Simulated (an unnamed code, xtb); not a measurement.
A geometry optimisation of C3H6GaNO with r2SCAN-D4/def2-SVP

The starting geometry of this gas-phase singlet was built from a drawn formula by distance geometry; its bonds are those of `N#C[CH2][GaH][CH2]O`.

```yaml
atoms:
  - { symbol: C, position_ang: [-2.0883, 1.2754, -1.8453] }
  - { symbol: C, position_ang: [-0.7094, 1.5759, -1.7975] }
  - { symbol: C, position_ang: [0.5072, -0.7742, -0.2575] }
  - { symbol: Ga, position_ang: [-0.1325, 0.9841, 0.0368] }
  - { symbol: N, position_ang: [-3.2094, 0.9425, -1.8442] }
  - { symbol: O, position_ang: [-0.1569, -1.4035, -1.3165] }
  - { symbol: H, position_ang: [-0.4970, 2.6231, -1.6003] }
  - { symbol: H, position_ang: [-0.1288, 1.2091, -2.6650] }
  - { symbol: H, position_ang: [-0.8686, 1.8625, 1.0771] }
  - { symbol: H, position_ang: [1.5787, -0.7289, -0.5538] }
  - { symbol: H, position_ang: [0.3462, -1.3328, 0.6544] }
  - { symbol: H, position_ang: [-0.6656, -0.7654, -1.8798] }
```

Predict what it relaxes into with r2SCAN-D4/def2-SVP.

It keeps its bonds, and is `N#C[CH2][GaH][CH2]O`.

The energy falls by 0.60 eV over 34 steps:

| step | E − E(last) (eV) |
| --- | --- |
| 1 | 0.596 |
| 5 | 0.070 |
| 8 | 0.040 |
| 12 | 0.037 |
| 16 | 0.026 |
| 19 | 0.010 |
| 23 | 0.002 |
| 27 | 0.000 |
| 30 | 0.000 |
| 34 | 0.000 |

Final geometry (Å):

```xyz
12

C    -2.4018    1.5948   -1.6233
C    -0.9879    1.6747   -1.8979
C     0.3631   -0.8994   -0.2436
Ga   -0.2275    0.9958   -0.1656
N    -3.5179    1.4856   -1.2973
O     0.3561   -1.4384   -1.5590
H    -0.6921    2.7082   -2.1351
H    -0.7187    0.9999   -2.7255
H    -0.2548    1.9536    1.0696
H     1.3265   -1.0652    0.2812
H    -0.3786   -1.4764    0.3387
H     1.1092   -1.0655   -2.0335
```

From the same start GFN2-xTB ends elsewhere, differing in Ga4–O6 (2.10 against 2.86 Å here).

The end wasn't checked by frequencies. Run with the unnamed code, 98 s on 2 threads of Intel(R) Xeon(R) Platinum 8375C CPU @ 2.90GHz (Ice Lake), on a shared host.
